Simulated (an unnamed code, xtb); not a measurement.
Relative energy of two structures of CH3LiO2

Structure I is a singlet given by its coordinates and structure II is a singlet given by its coordinates. Both are isolated molecules in the gas phase, relaxed with BLYP-D3(BJ)/def2-SVP.

I (Å):

```xyz
7

C    -1.2613   -0.9975   -0.4432
Li   -0.3342    1.6337    0.3778
O    -0.8863    0.1474   -0.6703
O    -0.0091    2.4047    1.7266
H    -1.3460   -1.3996    0.6010
H     0.1902    2.8788    2.5458
H    -1.5370   -1.6942   -1.2777
```

Close contacts (Å): C1–O3 1.23, Li2–O3 1.90, Li2–O4 1.59, C1–H5 1.12, C1–H7 1.12, O4–H6 0.97.

II (Å):

```xyz
7

C    -0.4928   -0.8229   -0.1116
Li   -0.2996    0.3764   -1.9650
O     0.6160    0.3712   -0.3763
O    -1.2406   -0.8745   -1.1808
H     0.1745   -1.7078    0.1108
H     1.4853    0.0710   -0.0500
H    -0.9704   -0.4665    0.8419
```

Close contacts (Å): C1–Li2 2.22, C1–O3 1.65, C1–O4 1.31, Li2–O3 1.83, Li2–O4 1.75, C1–H5 1.13, C1–H7 1.12, O3–H6 0.98.

Runs give these differences E(II) − E(I): GFN2-xTB −25.4 kcal/mol; HF/STO-3G −17.0 kcal/mol (at GFN2-xTB geometries); r2SCAN-D4/def2-SVP −14.9 kcal/mol (at GFN2-xTB geometries).

Question: Estimate E(II) − E(I) at the level CCSD(T)/def2-TZVPP.

Answer: Calculated at CCSD(T)/def2-TZVPP: E(II) − E(I) = −9.1 kcal/mol, so structure II lies lower.

How the difference moves with the method:

| level | geometry | E(II) − E(I) (kcal/mol) | departure from the last row (kcal/mol) | job, with rough time for the two |
| --- | --- | --- | --- | --- |
| GFN2-xTB | GFN2-xTB | −25.4 | −16.3 | optimisation |
| HF/STO-3G | GFN2-xTB | −17.0 | −7.9 | single point, 0.24 s |
| r2SCAN-D4/def2-SVP | GFN2-xTB | −14.9 | −5.8 | single point, 3.1 s |
| BLYP-D3(BJ)/def2-SVP | BLYP-D3(BJ)/def2-SVP | −8.1 | +1.0 | optimisation, 76 s |
| HF/def2-TZVPP | BLYP-D3(BJ)/def2-SVP | −3.2 | +5.9 | part of the CCSD(T) run |
| MP2/def2-TZVPP | BLYP-D3(BJ)/def2-SVP | −9.5 | −0.4 | part of the CCSD(T) run |
| CCSD(T)/def2-TZVPP | BLYP-D3(BJ)/def2-SVP | −9.1 |  | single point, 77 s |

None of the levels shown reverses the order. The largest departure from CCSD(T)/def2-TZVPP is that of GFN2-xTB, 16.3 kcal/mol.

With harmonic frequencies from BLYP-D3(BJ)/def2-SVP (ideal gas, rigid rotor, one conformer each, 298.15 K, 1 atm): on the last row, ΔE + ΔZPE = −7.2 kcal/mol. A mode under 50 cm⁻¹ makes harmonic enthalpies and free energies unreliable, so none is given.

The correlated steps freeze 3 core orbitals; the last core shell of Li is correlated, in a basis made for valence electrons. Programs: unnamed code, xtb 6.7.1; the last row on 1 thread of Arm Neoverse V2 on a shared host.

Wall time of the runs with 7 atoms in the input: unnamed code (10 runs), 0.1 to 44 s each. They ran on one thread of Arm Neoverse V2. The times give a sense of scale. The machines were shared, so the times are rough. The unnamed code was a development build.
